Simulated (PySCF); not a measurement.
Members of one series of related molecules.

All values: PBE0/pcSseg-1 (PySCF) at GFN2-xTB geometries, gas phase, one conformer each.

(1) Rank by LUMO energy, lowest first.
A. `CS/C(=C\C(C)C)[SiH2]F`
B. `C=CC/C=C(/[SiH2]F)SC`
C. `CS/C(=C/C(F)(F)F)[SiH2]F`
D. `C=C/C=C(/[SiH2]F)SC`

## Answers

(1) D (-1.52 eV), C (-1.34 eV), B (-0.53 eV), A (-0.28 eV).

All values together:

```json
{"SMILES": "C=C([SiH2]F)SC", "formula": "C3H7FSSi", "μ (D)": "2.19", "HOMO (eV)": "-6.50", "LUMO (eV)": "-0.35", "lowest IAO charge (e)": "-0.539 (F)", "highest IAO charge (e)": "+1.105 (Si)", "lowest Hirshfeld charge (e)": "-0.201 (F)", "highest Hirshfeld charge (e)": "+0.422 (Si)"}
{"SMILES": "C=CC/C=C(/[SiH2]F)SC", "formula": "C6H11FSSi", "μ (D)": "1.84", "HOMO (eV)": "-6.35", "LUMO (eV)": "-0.53", "lowest IAO charge (e)": "-0.538 (F)", "highest IAO charge (e)": "+1.087 (Si)", "lowest Hirshfeld charge (e)": "-0.199 (F)", "highest Hirshfeld charge (e)": "+0.411 (Si)"}
{"SMILES": "CS/C(=C\\C[SiH3])[SiH2]F", "formula": "C4H11FSSi2", "μ (D)": "1.81", "HOMO (eV)": "-6.24", "LUMO (eV)": "-0.43", "lowest IAO charge (e)": "-0.540 (C/F)", "highest IAO charge (e)": "+1.086 (Si)", "lowest Hirshfeld charge (e)": "-0.200 (F)", "highest Hirshfeld charge (e)": "+0.408 (Si)"}
{"SMILES": "CS/C(=C\\C(C)C)[SiH2]F", "formula": "C6H13FSSi", "μ (D)": "1.65", "HOMO (eV)": "-6.24", "LUMO (eV)": "-0.28", "lowest IAO charge (e)": "-0.539 (F)", "highest IAO charge (e)": "+1.085 (Si)", "lowest Hirshfeld charge (e)": "-0.199 (F)", "highest Hirshfeld charge (e)": "+0.410 (Si)"}
{"SMILES": "C=C/C=C(/[SiH2]F)SC", "formula": "C5H9FSSi", "μ (D)": "0.94", "HOMO (eV)": "-6.10", "LUMO (eV)": "-1.52", "lowest IAO charge (e)": "-0.544 (F)", "highest IAO charge (e)": "+1.072 (Si)", "lowest Hirshfeld charge (e)": "-0.201 (F)", "highest Hirshfeld charge (e)": "+0.414 (Si)"}
{"SMILES": "CS/C(=C/C(F)(F)F)[SiH2]F", "formula": "C4H6F4SSi", "μ (D)": "2.73", "HOMO (eV)": "-7.02", "LUMO (eV)": "-1.34", "lowest IAO charge (e)": "-0.538 (F)", "highest IAO charge (e)": "+1.094 (Si)", "lowest Hirshfeld charge (e)": "-0.201 (F)", "highest Hirshfeld charge (e)": "+0.402 (Si)"}
```

Conformers: `[CH2:1]=[C:2]([SiH2:3][F:4])[S:5][CH3:6]` with C1–C2–Si3–F4 1°, C1–C2–S5–C6 0°; `[CH2:1]=[CH:2][CH2:3]/[CH:4]=[C:5](/[SiH2:6][F:7])[S:8][CH3:9]` with C1–C2–C3–C4 126°, C2–C3–C4–C5 135°, C4–C5–Si6–F7 -2°, C4–C5–S8–C9 -157°; `[CH3:1][S:2]/[C:3](=[CH:4]\[CH2:5][SiH3:6])[SiH2:7][F:8]` with C1–S2–C3–C4 -154°, C3–C4–C5–Si6 -96°, S2–C3–Si7–F8 171°; `[CH3:1][S:2]/[C:3](=[CH:4]\[CH:5]([CH3:6])[CH3:7])[SiH2:8][F:9]` with C1–S2–C3–C4 158°, C3–C4–C5–C6 99°, S2–C3–Si8–F9 -172°; `[CH2:1]=[CH:2]/[CH:3]=[C:4](/[SiH2:5][F:6])[S:7][CH3:8]` with C1–C2–C3–C4 -178°, C3–C4–Si5–F6 122°, C3–C4–S7–C8 -169°; `[CH3:1][S:2]/[C:3](=[CH:4]/[C:5]([F:6])([F:7])[F:8])[SiH2:9][F:10]` with C1–S2–C3–C4 1°, S2–C3–Si9–F10 16°.

Cost: 6 timed runs behind this (PBE0/pcSseg-1 NMR shielding; inputs of 13 to 22 atoms) needed 17 to 79 s of wall time each (median 48 s), on one thread of various Arm Neoverse and Intel Xeon processors. The hosts were shared, so the times are rough.
